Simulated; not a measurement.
Results of a calculation; reference values are marked as such.
Ac3+, 86 electrons, occupied as [Rn]. Code: a radial shooting solver on a logarithmic mesh with Libxc functionals. Model: Dirac Kohn-Sham, BLYP, spin-unpolarised, spherical densities, point nucleus. Some entries of the table are withheld. Estimate them.

orbital  occ.  eigenvalue (eV)  r(max) (bohr)
1s1/2       2        -106922.0       0.008600
2s1/2       2        -19734.69        0.05100
2p1/2       2        -19005.95        0.03671
2p3/2       4        -15753.69        0.04527
3s1/2       2        -4935.997         0.1438
3p1/2       2        -4606.039         0.1334
3p3/2       4        -3863.395         0.1504
3d3/2       4        -3336.089         0.1160
3d5/2       6        -3182.963         0.1206
4s1/2       2        -1242.174         0.3208
4p1/2       2        -1095.281         0.3172
4p3/2       4        -905.0159         0.3507
4d3/2       4        -669.6500         0.3393
4d5/2       6        -634.4031         0.3491
4f5/2       6        -325.9448            (1)
4f7/2       8        -317.0681            (2)
5s1/2       2        -283.2373         0.6747
5p1/2       2              (3)         0.6975
5p3/2       4              (4)         0.7698
5d3/2       4        -104.9208         0.8439
5d5/2       6         -98.7355         0.8685
6s1/2       2         -61.6835          1.461
6p1/2       2         -46.1626          1.604
6p3/2       4         -39.1123          1.791

Answer. 
(1) 4f5/2 r(max) (bohr): 0.2999
(2) 4f7/2 r(max) (bohr): 0.3042
(3) 5p1/2 eigenvalue (eV): -227.9926
(4) 5p3/2 eigenvalue (eV): -185.2375

The run behind this took 0.19 s (wall time) on one thread (processor not recorded).
